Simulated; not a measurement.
LaMe3 (C₃H₉La), relaxed as a singlet with RKS PBE0-D4/def2-SVP, starting from the GFN2-xTB geometry. Force threshold 0.02 eV/Å.

In the def2 sets La takes a core potential; there is no spin–orbit coupling. The relaxation made no stability test and no search for a lower SCF solution.

Start:

Cartesian coordinates in Å:
```
La -0.0074 -0.0007 0.0069
C 1.0621 0.2864 -2.3351
H 1.3098 -0.6808 -2.7876
H 1.9884 0.8699 -2.2854
H 0.3903 0.8082 -3.0265
C -0.8325 2.0863 1.3049
H -0.2653 2.2409 2.2303
H -1.8878 1.9958 1.5863
H -0.7313 2.9978 0.7047
C -0.2305 -2.3734 1.0310
H -0.7442 -2.3473 1.9989
H 0.7484 -2.8388 1.1941
H -0.8000 -3.0442 0.3775
```

| step | energy (eV) | largest force component (eV/Å) | SCF passes |
| --- | --- | --- | --- |
| 1 | -4109.3337 | 1.122 | 16 |
| 2 (rejected) | -4109.2345 | 1.058 | 19 |
| 3 | -4109.4287 | 0.186 | 19 |
| 4 | -4109.4330 | 0.328 | 19 |
| 5 | -4109.4737 | 0.211 | 20 |
| 6 | -4109.5221 | 0.278 | 20 |
| 7 | -4109.5811 | 0.308 | 18 |
| 8 | -4109.6324 | 0.214 | 18 |
| 9 | -4109.6571 | 0.061 | 18 |
| 10 | -4109.6603 | 0.052 | 19 |
| 11 | -4109.6614 | 0.166 | 18 |
| 12 | -4109.6691 | 0.011 | 19 |
| 13 | -4109.6695 | 0.015 | 18 |
| 14 | -4109.6697 | 0.081 | 18 |
| 15 | -4109.6704 | 0.033 | 15 |
| 16 | -4109.6707 | 0.002 | 18 |
| 17 | -4109.6711 | 0.020 | 17 |
| 18 (rejected) | -4109.6693 | 0.120 | 18 |
| 19 | -4109.6713 | 0.016 | 18 |

Force components are those of the run's own axes.

End:

```xyz
13

La    0.928    0.099    0.431
C     0.974    0.288   -2.052
H     0.669   -0.660   -2.536
H     1.973    0.547   -2.459
H     0.275    1.070   -2.407
C    -0.702    1.820    1.198
H    -0.318    2.470    2.010
H    -1.627    1.345    1.582
H    -1.006    2.489    0.369
C    -0.151   -2.094    0.910
H    -1.064   -1.970    1.524
H     0.506   -2.802    1.456
H    -0.457   -2.603   -0.025
```

By distances, no bond broke or formed. The bond that changes most is La1–C10, from 2.59 to 2.49 Å (atoms count from 1).

The force fell under the threshold at step 12, but the optimiser went on and released 0.002 eV more. No frequencies were taken in this run, so the end may be a saddle point.

Hardware: 4 threads of Arm Neoverse V2 on a shared host. Wall time 29 s.
